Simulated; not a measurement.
Reaction (formal hydrolysis of the Si–I bond): `I[SiH]1C[SiH2]1` + H₂O → `O[SiH]1C[SiH2]1` + HI

Isolated molecules relaxed with PBE0-D4/def2-TZVP; ΔE leaves out vibrations. CCSD(T)/CBS is the MP2 limit (def2-TZVPP, def2-QZVPP) plus CCSD(T) − MP2 in def2-TZVPP, frozen cores. This one scheme is used for every species. DFT in def2-TZVPP. B3LYP here is the variant with VWN-RPA as its local correlation; programs differ in this. def2 core potentials past Kr. For I outer-core shells are correlated without core-valence functions, which leaves a few kJ/mol of doubt a bond. Each species was taken in one conformer, which may not be the lowest. Close contacts that the SMILES don't draw, and that count in the energies: H···Si 1.63 Å in `O[SiH]1C[SiH2]1`.

| level | ΔE (kJ/mol) |
| --- | --- |
| revPBE-D4 | 30.0 |
| B97M-V | 13.5 |
| B3LYP-D4 | 23.5 |
| r2SCANh-D4 | 33.0 |
| ωB97M-V | 14.9 |
| PBE0 | 34.7 |
| CAM-B3LYP | 15.9 |
| SCS-MP2/def2-TZVPP | 29.7 |

(1) What does CCSD(T)/CBS give? (Best estimate.)

(2) What do rigid-rotor, harmonic-oscillator terms from PBE0-D4/def2-TZVP frequencies (298.15 K, 1 bar) make of the CCSD(T)/CBS value? (Best estimate.)

Largest T1 diagnostic among the species: 0.014.

## Answers

(1) Computed: +35.8 kJ/mol. The listed levels differ from it by -5.8, -22.3, -12.3, -2.8, -20.9, -1.1, -19.9, -6.1 kJ/mol.

(2) The calculation gave: ΔZPE = -5.8 kJ/mol, ΔH = +27.7 kJ/mol, ΔS = -12 J/(mol·K), ΔG = +31.3 kJ/mol.

At CCSD(T), def2-SVP lies −10.9 kJ/mol from the extrapolated value and def2-TZVPP −13.0 kJ/mol. From PBE to PBE0 (25 % exact exchange), in def2-TZVPP and without D4, ΔE moves by +4.8 kJ/mol. Leaving LDA and LC-ωPBE aside and taking each functional with its dispersion term where it has one, the values, not all of them listed here, spread over 24.1 kJ/mol, from B97M-V to PBE-QIDH. LDA lies −13.1 kJ/mol from PBE without D4.

CCSD(T)/CBS has its own doubt, a few kJ/mol and more with outer-core shells, so smaller differences from it don't rank the levels.

Wall times of runs on species here (2 to 10 atoms): revPBE-D4/def2-TZVPP single point (4 runs), 0.2 to 2.5 s each; PBE0-D4/def2-TZVPP single point (4 runs), 0.2 to 3.5 s each; B3LYP-D4/def2-TZVPP single point (4 runs), 0.25 to 5.5 s each; B97M-V/def2-TZVPP single point (4 runs), 0.55 to 12 s each; PBE0-D4/def2-TZVP relaxation (4 runs), 0.8 to 34 s each; PBE0-D4/def2-TZVP vibrational analysis (4 runs), 0.8 s to 2.3 min each. They ran on 2 to 4 threads of Arm Neoverse V2 (where recorded). Some hosts were shared, so the times are rough. The program was a development build.
